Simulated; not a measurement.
Excited configurations of the thorium ion Th2+: one electron is placed in a higher orbital outside [Rn] 5f1. The ground configuration is [Rn] 5f1 6d1. Method: scalar-relativistic Kohn-Sham, r2SCAN, spin-polarised, spherical densities, finite nucleus; open shells are filled with parallel spins first (spin-orbit coupling, left out, can overturn this in heavy ions); meta-GGA in the generalised Kohn-Sham scheme; Fermi nuclear charge, rms radius 5.7848 fm; computed with a radial shooting solver on a logarithmic mesh with Libxc functionals. Excitation = E - E(ground); binding = E(ion) - E, where the ion is the core of charge +3; n* = 3/sqrt(2 binding) in atomic units, and the quantum defect is n - n*.

| outer orbital | excitation (eV) | binding (eV) | n* | quantum defect | eigenvalue (eV) |
|---|---|---|---|---|---|
| 6f | 10.064 | 7.391 | 4.070 | 1.930 | -5.971 |
| 7s | -0.398 | 17.852 | 2.619 | 4.381 | -15.521 |
| 7p | 4.246 | 13.209 | 3.045 | 3.955 | -11.364 |
| 7d | 8.817 | 8.637 | 3.765 | 3.235 | -7.265 |
| 7f | 12.605 | 4.850 | 5.025 | 1.975 | -4.066 |

The Delta-SCF ionisation energy is 17.454 eV (NIST Atomic Spectra Database: 18.32 eV, semi-empirical). Self-interaction in the functional shifts the binding energies and quantum defects, so they are the method's values and not measured ones. Open shells are spherical and high-spin; term and fine-structure splittings are not resolved. Spin-orbit splitting is averaged out at the scalar-relativistic level. A negative excitation energy means that this level of theory puts the configuration below the NIST ground configuration.

Cost: 7 timed runs behind this needed 0.21 to 0.47 s of wall time each (median 0.22 s), on one thread (processor not recorded).
